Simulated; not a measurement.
Two structures of CH6ClNOSi, singlet, reached by relaxing down either side of one saddle point (PBE0-D4/def2-TZVP). Energies are electronic, without zero-point energy. Basis: def2-TZVPP and def2-QZVPP; cores frozen in the correlated methods. Extrapolation: Hartree–Fock as exp(−7.88 √X), correlation as X^−2.97. First:

Si1  (-0.848, 0.544, 0.280)
N2  (0.257, 0.597, 1.571)
O3  (-0.522, -0.709, -0.707)
C4  (0.731, -0.905, -1.328)
H5  (1.555, -0.792, -0.617)
H6  (-0.782, 1.860, -0.392)
Cl7  (-2.798, 0.218, 0.834)
H8  (0.340, -0.175, 2.214)
H9  (0.439, 1.475, 2.028)
H10  (0.876, -0.196, -2.150)
H11  (0.750, -1.917, -1.735)
(Å)

Second:

```tsv
atom	x (Å)	y (Å)	z (Å)
Si1	-0.6507	0.3046	-0.3349
N2	0.6374	0.4999	1.3513
O3	-1.1185	-0.3226	-1.8105
C4	0.1702	-0.9117	-1.3831
H5	1.5592	0.8054	1.0564
H6	-0.5589	1.7735	-0.4707
Cl7	-2.1375	-0.2424	1.0143
H8	0.7294	-0.4043	1.8025
H9	0.2754	1.1571	2.0356
H10	0.9927	-0.6737	-2.0601
H11	0.1014	-1.9856	-1.2008
```

**Question.** Which bonds change from the first to the second?

**Answer.** CH₆ClNOSi ([CH3][O][SiH]([NH2])[Cl]) → CH₃ClOSi ([Cl][SiH]1[CH2][O]1) + NH₃ (still joined by a long Si–N bond); bonds formed: Si1–C4, N2–H5; bonds broken: C4–H5; bonds weakened to dative contacts: Si1–N2.

**Question.** Give the saddle point's structure and its height above each. (An estimate is asked for; the value comes from the calculation.)

**Answer.** Computed: 293.5 kJ/mol above the first and 80.4 kJ/mol above the second (CCSD(T) at an estimated basis limit (MP2 extrapolated from triple and quadruple zeta, plus CCSD(T) − MP2 in triple zeta)).
```json
{"atom": "Si1", "x (Å)": "-0.8119", "y (Å)": "0.3983", "z (Å)": "-0.0831"}
{"atom": "N2", "x (Å)": "0.4530", "y (Å)": "0.2351", "z (Å)": "1.2637"}
{"atom": "O3", "x (Å)": "-0.8721", "y (Å)": "-0.9468", "z (Å)": "-0.9719"}
{"atom": "C4", "x (Å)": "0.5758", "y (Å)": "-0.6252", "z (Å)": "-1.2238"}
{"atom": "H5", "x (Å)": "1.0358", "y (Å)": "-0.0823", "z (Å)": "0.3204"}
{"atom": "H6", "x (Å)": "-0.6821", "y (Å)": "1.7477", "z (Å)": "-0.6550"}
{"atom": "Cl7", "x (Å)": "-2.5744", "y (Å)": "0.4902", "z (Å)": "1.0215"}
{"atom": "H8", "x (Å)": "0.2717", "y (Å)": "-0.4733", "z (Å)": "1.9665"}
{"atom": "H9", "x (Å)": "0.7681", "y (Å)": "1.0947", "z (Å)": "1.6974"}
{"atom": "H10", "x (Å)": "0.6967", "y (Å)": "-0.2865", "z (Å)": "-2.2541"}
{"atom": "H11", "x (Å)": "1.1394", "y (Å)": "-1.5519", "z (Å)": "-1.0817"}
```

The T1 diagnostic stays at or below 0.012.

Labels in which every atom is bracketed show which atoms are joined, not bond orders.

For scale, one of the runs: CCSD(T)/def2-TZVPP, 261 basis functions, launched by `dft run in.yaml --threads 8 --pin off --events-out ev --progress --plain --max-ram 19148MiB`. Time: 110 s of wall clock on 8 CPU threads of an Arm Neoverse V1; the host was shared. Peak host memory: 6.2 GiB.
